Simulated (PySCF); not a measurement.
## C4H12OSiZn

The system: C4H12OSiZn, a molecule; neutral, singlet. The structure, one conformer, was relaxed in the gas phase by PBE0-D3(BJ)/def2-SVP. No frequency run checks that it is a minimum.

SMILES: [CH3][Zn][O][Si](C)(C)C

Coordinates in Å:
```
C1     -0.203    2.258   -0.774
Si2    -0.245    0.837    0.459
C3      1.018    1.156    1.816
C4     -1.960    0.729    1.223
O5      0.108   -0.570   -0.308
Zn6     0.551   -2.063   -1.122
C7      1.027   -3.697   -2.016
H8     -0.926    2.093   -1.589
H9      0.797    2.357   -1.227
H10    -0.451    3.218   -0.293
H11     0.803    2.094    2.354
H12     1.020    0.338    2.553
H13     2.035    1.234    1.399
H14    -2.226    1.660    1.750
H15    -2.015   -0.097    1.950
H16    -2.726    0.548    0.452
H17     0.171   -4.101   -2.579
H18     1.852   -3.532   -2.726
H19     1.349   -4.462   -1.293
```

Shieldings: GIAO PBE0/pcSseg-1. Shifts are against computed references at the same level: C TMS (σ 184.4 ppm), H TMS (σ 31.27 ppm), Si TMS (σ 352.0 ppm). Core levels by delta-SCF with SCAN, pcX-2 on the ionised atom and pcseg-1 elsewhere, spin-free X2C (2p3/2 is the spin-free 2p value less a third of a first-order spin-orbit splitting); from the vacuum level, for chosen atoms.

**Question.** Give the NMR and core-level values of the distinct atoms.

**Answer.** 
```csv
atoms,bonded to,σ (ppm),δ (ppm),core level (eV)
C1,1 Si + 3 H,181.4,3.0,1s 289.47
Si2,3 C + 1 O,344.5,7.5,2p3/2 105.81
C3,1 Si + 3 H,181.3,3.1,1s 289.47
C4,1 Si + 3 H,181.4,3.0,1s 289.46
O5,1 Si + 1 Zn,287.2,-,1s 536.09
Zn6,1 C + 1 O,1655.7,-,-
C7,1 Zn + 3 H,205.5,-21.1,-
H8 H9 H10,1 C,31.30,-0.03,-
H11 H12 H13,1 C,31.30,-0.04,-
H14 H15 H16,1 C,31.30,-0.03,-
H17 H18 H19,1 C,31.48,-0.21,-
```

Values are those of this one static structure, with the three H of a rotating XH3 group averaged; atoms that internal rotation interchanges would show their mean in an NMR spectrum.

**Question.** By CAM-B3LYP/def2-SVPD (TDDFT singlets, Tamm-Dancoff triplets), where does absorption start?

**Answer.** The lowest singlet lies at 6.50 eV (f 0.032), the strongest of the first 6 at 7.21 eV (f 0.103), the lowest triplet at 6.24 eV.

The 3 runs behind this took 11 min in all, one thread each of Arm Neoverse V1 on a shared host, launched as `OMP_NUM_THREADS=1 python cluster_run.py task.json out`.
